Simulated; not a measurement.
Values are calculated unless marked as measured or tabulated.
Q: Coulomb parameter of the 6d shell of neutral seaborgium in the model configuration [Rn] 5f14 6d3 7s2 7p1, as a second difference U = [E(n + 0.5) + E(n - 0.5) - 2 E(n)] / (0.5)^2 with all orbitals relaxed. "Bare": the charge of the atom changes with n. "Screened": the 7p shell takes up the change at fixed total charge, which measures U(6d,6d) + U(7p,7p) - 2 U(6d,7p). Code: a radial shooting solver on a logarithmic mesh with Libxc functionals. Model: scalar-relativistic Kohn-Sham, LDA (Slater exchange, Perdew-Wang correlation), spin-unpolarised, spherical densities, finite nucleus; Fermi nuclear charge, rms radius 5.97 fm (estimated from 0.836 A^(1/3) + 0.57 fm). Estimate both.

A: U(bare) = 7.475 eV, U(screened by 7p) = 1.494 eV, against the Slater integral F0(6d,6d) = 11.210 eV with frozen orbitals. The step up makes a negative ion, whose loosely bound charge lowers the bare value.

Run times: 5 timed runs behind this took 0.18 to 0.2 s of wall time each (median 0.19 s), on one thread (processor not recorded).
